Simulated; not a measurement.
C2H8ClNSi (`C[SiH](Cl)CN`). The species carries charge 0 and has multiplicity 1. The geometry is a stationary point of PBE0-D4/def2-TZVP. It is one conformer, not always the lowest.

```xyz
13

C    -1.886   -0.776    0.473
Si   -0.123   -0.775   -0.116
Cl   -0.108   -1.050   -2.173
C     0.729    0.858    0.223
N     2.070    0.876   -0.339
H    -2.373   -1.724    0.234
H    -1.924   -0.638    1.557
H    -2.456    0.029    0.003
H     0.644   -1.906    0.461
H     0.069    1.676   -0.111
H     0.796    0.944    1.315
H     2.521    1.769   -0.189
H     2.041    0.716   -1.339
```

Q: What is the dipole moment at PBE/def2-TZVPP? (Estimate.)

A: The calculation gave: 2.23 D, with components (-0.91, 1.63, 1.21) D in this frame, pointing from negative to positive charge.

Q: And with r2SCAN, B3LYP, ωB97M-V? (Estimate.)

A: the program gave: r2SCAN 2.28 D, B3LYP 2.26 D, ωB97M-V 2.28 D.

Q: Give the Mulliken charges with PBE, ωB97M-V, B3LYP in def2-TZVPP. (An estimate is asked.)

A: the program gave:
```json
{"atom": "C1", "PBE": "-0.37", "ωB97M-V": "-0.44", "B3LYP": "-0.39"}
{"atom": "Si2", "PBE": "0.42", "ωB97M-V": "0.43", "B3LYP": "0.51"}
{"atom": "Cl3", "PBE": "-0.26", "ωB97M-V": "-0.25", "B3LYP": "-0.29"}
{"atom": "C4", "PBE": "-0.16", "ωB97M-V": "-0.22", "B3LYP": "-0.16"}
{"atom": "N5", "PBE": "-0.34", "ωB97M-V": "-0.29", "B3LYP": "-0.34"}
{"atom": "H6", "PBE": "0.12", "ωB97M-V": "0.13", "B3LYP": "0.11"}
{"atom": "H7", "PBE": "0.10", "ωB97M-V": "0.12", "B3LYP": "0.10"}
{"atom": "H8", "PBE": "0.11", "ωB97M-V": "0.12", "B3LYP": "0.11"}
{"atom": "H9", "PBE": "-0.07", "ωB97M-V": "-0.03", "B3LYP": "-0.08"}
{"atom": "H10", "PBE": "0.09", "ωB97M-V": "0.11", "B3LYP": "0.09"}
{"atom": "H11", "PBE": "0.09", "ωB97M-V": "0.11", "B3LYP": "0.09"}
{"atom": "H12", "PBE": "0.14", "ωB97M-V": "0.10", "B3LYP": "0.12"}
{"atom": "H13", "PBE": "0.14", "ωB97M-V": "0.11", "B3LYP": "0.13"}
```

B3LYP here is the variant with VWN-RPA as its local correlation; programs differ in this.

Wall-clock times of runs on this molecule (13 atoms): PBE0-D4/def2-TZVPP single point, 3.3 s; wB97M-V/def2-TZVPP single point, 12 s; PBE0-D4/def2-TZVP relaxation, 26 s. They ran on 4 threads of Arm Neoverse V2. The hosts were shared, so the times are rough. The program was a development build.
